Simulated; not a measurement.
Molecule: C2H9Si2, charge 0, multiplicity 2. It need not be the lowest isomer of its formula. 
Coordinates optimised at B3LYP-D3(BJ)/def2-TZVP:
```xyz
13

C      2.7237    -0.0110     0.1145
Si     0.9732     0.4536     0.4585
C     -0.2451    -0.5799    -0.5405
Si    -2.0527    -0.1683    -0.2474
H      3.3052     0.4408    -0.6817
H      3.2437    -0.7878     0.6644
H      0.7665     1.8836     0.1196
H      0.6851     0.2577     1.9011
H     -0.0216    -0.4525    -1.6040
H     -0.0809    -1.6362    -0.3070
H     -2.4016    -0.3732     1.1789
H     -2.3205     1.2475    -0.5968
H     -2.9350    -1.0289    -1.0732
```
Charge 0, spin multiplicity 2.

Dipole moments at this geometry, in debye (magnitudes).

```csv
level,program,dipole (D)
PBE/def2-TZVPD,unnamed code,1.32
BLYP/def2-TZVPD,unnamed code,1.28
r2SCAN/def2-TZVPD,unnamed code,1.38
B97M-V/def2-TZVPD,unnamed code,1.61
PBE0/def2-TZVPD,unnamed code,1.36
r2SCANh/def2-TZVPD,unnamed code,1.38
LC-wPBE/def2-TZVPD,unnamed code,1.38
wB97M-V/def2-TZVPD,unnamed code,?
CCSD(T)/aug-cc-pV(D+d)Z,unnamed code,?
```

Problem. Fill in the missing entries.

Solution. 
- wB97M-V/def2-TZVPD, dipole (D): 1.37
- CCSD(T)/aug-cc-pV(D+d)Z, dipole (D): 1.30
